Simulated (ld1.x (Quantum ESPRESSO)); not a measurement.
## strontium: ultrasoft pseudisation with BP86, scalar-relativistic reference atom.

- Element: Sr (Z = 38)
- Generator: ld1.x (Quantum ESPRESSO) 7.5
- Type: ultrasoft
- Functional: BP86
- Relativity: scalar-relativistic
- Frozen core: [Ar] 3d10
- Valence charge: 10
- Reference configuration: 4s2 4p6 4d0.5 5s1.5 5p0
- Partial waves: 4s (bound): rcut 1.90, rcutus 2.10 bohr; 5s (bound): rcut 1.90, rcutus 2.10 bohr; 4p (bound): rcut 2.10, rcutus 2.25 bohr; 5p (bound, empty): rcut 2.10, rcutus 2.25 bohr; 4d (bound): rcut 2.35, rcutus 2.50 bohr; 4d channel at 4.75 Ry: rcut 2.35, rcutus 2.50 bohr
- Local potential: all-electron potential smoothed inside 1.65 bohr (lloc = -1)
- Core correction: none
- Augmentation charge: built from norm-conserving waves at rcut, not smoothed further

All-electron outer shells of the reference configuration (BP86, scalar-relativistic, ld1.x):

```
shell  level (eV)  outermost node (bohr)  outermost maximum (bohr)
   3p     -255.66                   0.19                      0.43
   3d     -127.54                      –                      0.38
   4s      -40.38                   0.59                      1.19
   4p      -22.34                   0.61                      1.33
   5s       -3.50                   1.65                      3.72
   5p       -1.30                   1.97                      5.01
   4d       -1.14                   0.65                      2.20
```

(1) Is the overlap operator S = 1 + Σ q|β⟩⟨β| positive definite (Bessel basis up to 400 Ry)?

A Bessel basis up to 400 Ry misses an occupied level by 0.99 Ry, so cutoffs and ghosts were not judged. The potential misses its own reference levels by up to 1.3 eV, so it is not fit for use.

## Answers

(1) Yes: its lowest eigenvalue is 0.07 (s channel).

Its largest configuration-test error is -606 meV (4s2 4p6 4d0 5s2 5p0). Test run stopped at test 3 of 7 (negative rho).

Time and hardware: the run behind this needed 3.6 s of wall time on one thread (processor not recorded).
